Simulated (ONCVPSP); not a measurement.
How hard is this Mg ONCV potential?

Mg, optimised norm-conserving Vanderbilt (ONCV), made with ONCVPSP 4.0.1 (PBE, scalar-relativistic). Core [Ne], reference 3s1.5 3p0.5. Waves: 3s: rc 2.25 bohr, ncon 3, nbas 6, qcut 2.3 1/bohr, 3 projectors, debl 3.7 Ha; 3p: rc 3.55 bohr, ncon 3, nbas 7, qcut 2.8 1/bohr, 1 projector; d scattering state at 0.18 Ha: rc 3.45 bohr, ncon 5, nbas 8, qcut 2.5 1/bohr, 2 projectors, debl 0.5 Ha. Local part: polynomial inside 1.50 bohr (lpopt 5, dvloc0 0 Ha). Core correction: Teter function, fcfact 4, rcfact 1.1.

Question: For each optimised wave give the share of its norm inside rc, the residual kinetic energy above qcut (Ha) and the cutoffs (Ha) for errors of 10, 1, 0.1 and 0.01 mHa per electron.

Answer:

```csv
wave,norm inside rc,residual KE,10 mHa,1 mHa,0.1 mHa,0.01 mHa
3s,0.265,2.4e-03,1.4,4.1,16.1,27.8
s projector 2,0.136,3.8e-01,11.8,24.6,37.2,69.2
s projector 3,0.119,1.4e+00,16.2,25.2,49.7,104.3
3p,0.378,2.3e-07,0.7,1.2,1.6,2.1
d projector 1,0.415,1.3e-03,1.7,3.4,13.2,17.5
d projector 2,0.430,1.4e-02,3.4,5.3,10.6,18.2
```

The occupied waves need 4.1 Ha and 16 Ha for 1 and 0.1 mHa. The cutoffs count occupied waves only; projector 3 of the s channel, the hardest unoccupied one, needs 25 Ha at the loose tolerance.

Run time: the ONCVPSP run behind this took 3 s of wall time on one thread (processor not recorded).
